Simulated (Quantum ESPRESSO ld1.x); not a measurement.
The run below uses ld1.x (Quantum ESPRESSO 7.5).

```
 &input
    atom='Cf',
    iswitch=1,
    rel=1,
    dft='REVPBE',
    config='[Ar] 3d8',
    verbosity='high',
    prefix='ld1',
    max_out_wfc=37,
    file_charge='ld1.rho',
 /
```

Command: `OMP_NUM_THREADS=1 ld1.x < ld1.in > ld1.out`

Output (excerpt):

```
     Program LD1 v.7.5 starts

     --------------------------- All-electron run ----------------------------

     scalar relativistic calculation

     atomic number is 98.00
     dft =REVPBE   lsd =0 sic =0 latt =0  beta=0.20 tr2=1.0E-14
     Exchange-correlation= REVPBE
                           (   1   4   4   4   0   0   0)
     mesh =2149 r(mesh) =  99.38811 a.u. xmin = -8.00 dx = 0.00800
     1 Ry =  13.60569312 eV, c = 137.03599908

     n l     nl                  e(Ry)          e(Ha)          e(eV)
     1 0     1S 1( 2.00)  -10372.491724720   -5186.245862360-141124.9393273
     2 0     2S 1( 2.00)   -2292.980222141   -1146.490111071 -31197.5852395
     2 1     2P 1( 6.00)   -1928.437270917    -964.218635459 -26237.7257150
     3 0     3S 1( 2.00)    -845.436284813    -422.718142407 -11502.7466462
     3 1     3P 1( 6.00)    -743.642683026    -371.821341513 -10117.7741384
     3 2     3D 1( 8.00)    -670.837151534    -335.418575767  -9127.2044193

     final scf error:  6.2E-15 reached in  25 iterations

     Etot =  -55298.992918 Ry,  -27649.496459 Ha, -752381.127649 eV

     Ekin =   69107.033843 Ry,   34553.516922 Ha,  940249.095113 eV
     Encl = -130822.939234 Ry,  -65411.469617 Ha,-1779936.764666 eV
     Eh   =    7073.297377 Ry,    3536.648689 Ha,   96237.113481 eV
     Exc  =    -656.384904 Ry,    -328.192452 Ha,   -8930.571577 eV
```

Run on one thread of a shared host, so times are rough (Intel(R) Xeon(R) Processor @ 2.60GHz): 0.63 s of CPU time, 0.66 s wall, 25 iterations on 2149 mesh points.
